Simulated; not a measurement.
`[OH][Zn][NH]B[SiH3]`. Charge 0, multiplicity 1.

```xyz
11

O    -1.018    2.826    1.059
Zn   -0.677    1.086    1.012
N    -0.471   -0.729    1.281
B     0.128   -1.538    0.324
Si    0.728   -0.547   -1.332
H    -0.738    3.308    0.279
H    -0.792   -1.166    2.135
H     0.262   -2.719    0.498
H     2.195   -0.512   -1.592
H     0.049   -0.908   -2.607
H     0.332    0.899   -1.059
```

**Question.** What are the harmonic wavenumbers in cm⁻¹ at PBE0-D4/def2-TZVP (finite differences of forces, unscaled)? (Estimate.)

**Answer.** Computed: 98, 103, 114, 140, 168, 228, 326, 440, 524, 567, 680, 687, 712, 775, 891, 915, 920, 953, 1005, 1235, 1377, 2028, 2208, 2213, 2575, 3580, 3912.

**Question.** Is this a minimum?

**Answer.** Yes, all 27 modes are real.

**Question.** Give the ideal-gas thermochemistry at 298.15 K and 1 bar (rigid rotor, harmonic oscillator; point group Cs, symmetry number 1).

**Answer.** Zero-point energy 175.7 kJ/mol; H(298) − E = 200.6 kJ/mol; entropy 380.9 J/(mol·K), of which translation 170.5, rotation 117.0, vibration 93.4; G(298) − E = 87.0 kJ/mol. Modes under 100 cm⁻¹ are hindered rotations or soft bends, so the harmonic entropy is rough.

**Question.** And at 400, 500, 600, 800 and 1000 K?

**Answer.** 
```json
{"T (K)": "400", "H − E (kJ/mol)": "214.8", "S (J/mol/K)": "421.6", "G − E (kJ/mol)": "46.1"}
{"T (K)": "500", "H − E (kJ/mol)": "230.6", "S (J/mol/K)": "456.9", "G − E (kJ/mol)": "2.2"}
{"T (K)": "600", "H − E (kJ/mol)": "247.9", "S (J/mol/K)": "488.4", "G − E (kJ/mol)": "-45.1"}
{"T (K)": "800", "H − E (kJ/mol)": "285.7", "S (J/mol/K)": "542.6", "G − E (kJ/mol)": "-148.4"}
{"T (K)": "1000", "H − E (kJ/mol)": "326.6", "S (J/mol/K)": "588.2", "G − E (kJ/mol)": "-261.6"}
```

Wall-clock times of runs on this molecule (11 atoms): PBE0-D4/def2-TZVP relaxation, 1.8 min; PBE0-D4/def2-TZVP vibrational analysis, 5.6 min. They ran on 4 threads of Arm Neoverse N1. The hosts were shared, so the times are rough. The program was a development build.
